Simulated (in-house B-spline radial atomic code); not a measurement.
Spin-orbit splittings of orbital energies (j = l + 1/2 less j = l - 1/2) and ratios of mean radii (lower j over upper j) along the 111-electron series, configuration [Rn] 5f14 6d10 7s1. Computed with a B-spline radial code for spherical atoms: Dirac-Hartree-Fock, average of the configuration, finite nuclei.

For ions that NIST doesn't list, the configuration is carried over from the isoelectronic series.

```
 ion    Z  splitting of 5f (eV)  radius ratio of 5f  splitting of 5d (eV)  radius ratio of 5d  splitting of 5p (eV)  radius ratio of 5p
  Rg  111                6.1105             0.97698                29.443             0.95887                201.43             0.85231
 Cn+  112                6.5905             0.97719                31.168              0.9585                 214.7             0.84922
Fl3+  114                7.6344             0.97757                34.867             0.95773                243.76             0.84278
Mc4+  115                8.1979             0.97772                36.844             0.95733                259.67             0.83942
Lv5+  116                     ?                   ?                     ?                   ?                     ?                   ?
Ts6+  117                     ?                   ?                     ?                   ?                     ?                   ?
Og7+  118                10.061             0.97797                43.315             0.95609                313.58             0.82873
```

Problem. Fill in the row of Lv5+.

Solution. splitting of 5f (eV): 8.7899; radius ratio of 5f: 0.97784; splitting of 5d (eV): 38.91; radius ratio of 5d: 0.95692; splitting of 5p (eV): 276.55; radius ratio of 5p: 0.83596.

Problem. Fill in the row of Ts6+.

Solution. splitting of 5f (eV): 9.4107; radius ratio of 5f: 0.97792; splitting of 5d (eV): 41.066; radius ratio of 5d: 0.95651; splitting of 5p (eV): 294.5; radius ratio of 5p: 0.8324.

Problem. With what power of Z does the column «splitting of 5p (eV)» change over this range?

Solution. A fit of the logarithm of its size against log Z from Z = 111 to 118 has slope 7.23. An unscreened hydrogenic electron would give 4 at low Z; screening makes the apparent power larger near the neutral end, and relativity raises it again at high Z.

Time and hardware: 7 timed runs behind this took 1.7 to 2.5 s of wall time each (median 1.8 s), on one thread (processor not recorded).
